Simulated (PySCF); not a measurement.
**Radial density of At³⁺ (astatine, charge +3)**

TPSSh, [Xe] 4f14 5d10 6s2 6p2, high-spin 3P determinant. Computed with PySCF 2.14 in aug-cc-pVTZ-PP with one added diffuse shell each of d, f type with ECP60MDF (6s5p5d3f, 67 functions), with a scalar-relativistic core potential. This is the valence pseudo-density: the core potential removes the inner electrons and smooths the orbitals near the nucleus.

```json
{"r (bohr)": "0.00549", "4πr²ρ (e/bohr)": "1.368e-05", "4πr²(ρα − ρβ)": "0.0000"}
{"r (bohr)": "0.00924", "4πr²ρ (e/bohr)": "3.494e-05", "4πr²(ρα − ρβ)": "0.0000"}
{"r (bohr)": "0.0155", "4πr²ρ (e/bohr)": "7.655e-05", "4πr²(ρα − ρβ)": "0.0000"}
{"r (bohr)": "0.0261", "4πr²ρ (e/bohr)": "0.0001297", "4πr²(ρα − ρβ)": "0.0000"}
{"r (bohr)": "0.0439", "4πr²ρ (e/bohr)": "0.0001892", "4πr²(ρα − ρβ)": "0.0000"}
{"r (bohr)": "0.0739", "4πr²ρ (e/bohr)": "0.0003483", "4πr²(ρα − ρβ)": "0.0000"}
{"r (bohr)": "0.124", "4πr²ρ (e/bohr)": "0.002206", "4πr²(ρα − ρβ)": "0.0001"}
{"r (bohr)": "0.209", "4πr²ρ (e/bohr)": "0.02826", "4πr²(ρα − ρβ)": "0.0006"}
{"r (bohr)": "0.352", "4πr²ρ (e/bohr)": "0.7450", "4πr²(ρα − ρβ)": "0.0150"}
{"r (bohr)": "0.592", "4πr²ρ (e/bohr)": "13.16", "4πr²(ρα − ρβ)": "0.2356"}
{"r (bohr)": "0.995", "4πr²ρ (e/bohr)": "21.27", "4πr²(ρα − ρβ)": "-0.0306"}
{"r (bohr)": "1.67", "4πr²ρ (e/bohr)": "5.933", "4πr²(ρα − ρβ)": "1.0207"}
{"r (bohr)": "2.82", "4πr²ρ (e/bohr)": "1.060", "4πr²(ρα − ρβ)": "0.6889"}
{"r (bohr)": "4.74", "4πr²ρ (e/bohr)": "0.01934", "4πr²(ρα − ρβ)": "0.0170"}
{"r (bohr)": "7.97", "4πr²ρ (e/bohr)": "3.053e-05", "4πr²(ρα − ρβ)": "0.0000"}
```

Energies and moments cover only the electrons outside the core potential. Spin-orbit coupling is strong in this species (close to jj coupling), so the high-spin LS determinant is a model state, not a physical level.

(1) Where is the radial spin density 4πr²(ρα − ρβ) most negative, and why is it negative at all?

## Answers

(1) Around r = 0.995 bohr, down to -0.0306 e/bohr: exchange with the open shell polarises the paired shells in an unrestricted calculation.
